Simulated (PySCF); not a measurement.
The vertical singlet excitations below were computed for one of the candidates. Method: PySCF 2.14.0, density-fitted response routines, TDDFT CAM-B3LYP/def2-SVPD, vertical, gas phase, core orbitals frozen in the response. Geometries: GFN2-xTB, one conformer each.

```
state  ν̃ (cm⁻¹)       f   main configurations (H = HOMO, L = LUMO)
   S1      73030  0.0024                                  H→L (92%)
   S2      75820   0.022                   H→L+1 (66%), H→L+2 (18%)
   S3      77490  0.0055    H-2→L (31%), H-1→L (29%), H-1→L+1 (13%)
   S4      77710  0.0077      H→L+3 (33%), H-1→L (19%), H-2→L (18%)
   S5      77910  0.0060      H→L+3 (34%), H-1→L (14%), H-2→L (13%)
   S6      79700   0.062                   H→L+2 (74%), H→L+1 (14%)
   S7      81280   0.050  H-2→L+3 (17%), H-2→L (12%), H-1→L+3 (11%)
   S8      81380   0.018  H-1→L (14%), H-1→L+3 (12%), H-2→L+2 (10%)
```

Question: Which structure fits?
A. `CCC(F)(F)C#N`
B. `[H]/N=C\C=C/C(F)F`
C. `C[C@@H](F)[C@@H](C)F`

Answer: C. Its S1, at 9.05 eV, is the highest among the candidates; the nearest of the others has S1 at 7.61 eV. S1 is HOMO→LUMO (92%). Löwdin shares by element: HOMO carbon 39% or more, fluorine 35% (atoms not listed hold the other 26%); LUMO carbon 36% or more, hydrogen 19% or more (atoms not listed hold the other 44%). At the same level the other candidates give, for their lowest levels:
- `CCC(F)(F)C#N`: 7.61 eV (f 0.000); 8.03 eV (f 0.000); 8.10 eV (f 0.001); 8.69 eV (f 0.012); 9.07 eV (f 0.012); T1 6.30 eV; HOMO -11.87, LUMO 0.61 eV
- `[H]/N=C\C=C/C(F)F`: 4.45 eV (f 0.003); 6.19 eV (f 0.561); 6.96 eV (f 0.012); 7.56 eV (f 0.002); 7.61 eV (f 0.037); T1 3.46 eV; HOMO -9.42, LUMO -0.95 eV

The values belong to the conformer `[CH3:1][C@@H:2]([F:3])[C@@H:4]([CH3:5])[F:6]`: C1–C2–C4–C5 49°.
Triplets come from the Tamm–Dancoff approximation.

Cost: 3 timed runs behind this (TDDFT CAM-B3LYP/def2-SVPD; inputs of 12 to 14 atoms) took 24 to 30 s of wall time each, on one thread (processor not recorded).
